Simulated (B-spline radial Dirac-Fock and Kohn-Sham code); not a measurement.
## Core and valence levels of Th

System: atomic thorium in the configuration [Rn] 5f1 6d2 7s1 (an excited configuration); nuclear rms radius 5.7848 fm (A = 232).

Model: Dirac-Fock energy differences between relaxed states, corrected for Breit and QED terms. Program: a B-spline atomic structure program. Electron correlation is not included. Energies are counted from the vacuum level. Subshells whose hole state is unreliable or did not converge are left out.

All terms are in eV, carry their sign (relaxation lowers the binding energy) and add up to the binding energy; ⟨r⟩ is the mean radius of the orbital in the initial state.

| subshell | −ε (Koopmans) | relaxation | Breit | self-energy | vacuum polarisation | binding energy | ⟨r⟩ (bohr) |
| --- | --- | --- | --- | --- | --- | --- | --- |
| K | 110430.5 | -104.21 | -444.44 | -312.34 | 75.53 | 109645.0 | 0.014 |
| L1 | 20636.0 | -63.04 | -54.40 | -50.26 | 11.66 | 20479.9 | 0.058 |
| L2 | 19856.3 | -68.71 | -90.04 | -3.83 | 1.24 | 19695.0 | 0.048 |
| L3 | 16419.2 | -63.05 | -48.92 | -4.53 | -0.36 | 16302.3 | 0.057 |
| M1 | 5249.2 | -36.22 | -10.57 | -11.78 | 2.71 | 5193.3 | 0.152 |
| M2 | 4896.2 | -37.75 | -17.95 | -1.18 | 0.32 | 4839.6 | 0.143 |
| M3 | 4100.4 | -34.63 | -9.03 | -1.18 | -0.11 | 4055.5 | 0.161 |
| M4 | 3540.3 | -38.26 | -7.82 | 0.78 | -0.13 | 3494.9 | 0.139 |
| M5 | 3378.4 | -37.22 | -5.10 | 0.37 | -0.12 | 3336.3 | 0.144 |
| N1 | 1360.2 | -17.37 | -2.32 | -3.09 | 0.72 | 1338.1 | 0.331 |
| N2 | 1201.2 | -17.49 | -4.08 | -0.24 | 0.08 | 1179.4 | 0.330 |
| N3 | 993.5 | -15.84 | -1.72 | -0.24 | -0.04 | 975.6 | 0.365 |
| N4 | 737.9 | -16.05 | -1.20 | 0.24 | -0.04 | 720.9 | 0.363 |
| N5 | 699.2 | -15.56 | -0.56 | 0.14 | -0.04 | 683.2 | 0.374 |
| N6 | 362.7 | -16.23 | 0.11 | 0.21 | -0.03 | 346.8 | 0.367 |
| N7 | 353.0 | -15.97 | 0.39 | 0.17 | -0.03 | 337.6 | 0.372 |
| O1 | 309.1 | -7.72 | -0.44 | -0.72 | 0.17 | 300.4 | 0.703 |
| O2 | 246.2 | -7.43 | -0.79 | -0.02 | 0.01 | 238.0 | 0.734 |
| O3 | 198.9 | -6.70 | -0.25 | -0.02 | -0.01 | 191.9 | 0.809 |
| O4 | 103.3 | -5.98 | -0.09 | 0.07 | -0.01 | 97.33 | 0.917 |
| O5 | 96.23 | -5.76 | 0.03 | 0.05 | -0.01 | 90.53 | 0.946 |
| O6,7 | 4.98 | -2.68 | 0.09 | 0.03 | -0.01 | 2.42 | 1.751 |
| P2 | 32.38 | -2.42 | -0.12 | 0.00 | 0.00 | ? | 1.766 |
| P3 | 24.21 | -1.96 | -0.03 | 0.00 | 0.00 | 22.23 | 1.996 |
| P4,5 | 4.14 | -0.56 | 0.00 | 0.01 | 0.00 | 3.59 | 3.649 |
| Q1 | 5.21 | -0.25 | -0.01 | -0.02 | 0.00 | 4.95 | 4.602 |

Task: Which binding energy belongs in the row of P2?

Result: 29.85 eV, the sum of the terms in that row (to rounding).

For the deepest level, K (1s), the Breit terms make up -0.405 % of the binding energy, QED -0.216 % and orbital relaxation -0.095 %.

Values without a named source are computed, but for edge energies of neutral atoms, which are taken from tables.
